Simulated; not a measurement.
`C=C[O][InH][F]`. Total charge 0; spin multiplicity 1. In: def2 effective core potential.

```tsv
atom	x (Å)	y (Å)	z (Å)
C1	1.352	-0.648	-0.147
C2	0.941	0.215	0.776
O3	-0.270	0.789	0.899
In4	-1.851	0.532	-0.267
F5	-1.524	-0.708	-1.733
H6	0.708	-0.999	-0.947
H7	2.367	-1.020	-0.105
H8	1.615	0.546	1.566
H9	-3.338	1.292	-0.042
```

List the harmonic frequencies (cm⁻¹, unscaled) at PBE0-D4/def2-TZVP. (Best estimate.)

The calculation gave: 53, 129, 136, 153, 395, 401, 499, 568, 593, 727, 870, 988, 993, 1221, 1355, 1429, 1692, 1933, 3134, 3163, 3263.

Is this a minimum?

Yes, all 21 modes are real.

Give the ideal-gas thermochemistry at 298.15 K and 1 bar (rigid rotor, harmonic oscillator; point group Cs, symmetry number 1).

Zero-point energy 141.7 kJ/mol; H(298) − E = 162.9 kJ/mol; entropy 361.4 J/(mol·K), of which translation 173.5, rotation 115.0, vibration 73.0; G(298) − E = 55.1 kJ/mol. Modes under 100 cm⁻¹ are hindered rotations or soft bends, so the harmonic entropy is rough.

Wall-clock times of runs on this molecule (9 atoms): PBE0-D4/def2-TZVP relaxation, 41 s; PBE0-D4/def2-TZVP vibrational analysis, 92 s. They ran on 4 threads of Intel Xeon Platinum 8488C. The hosts were shared, and the program was a development build.
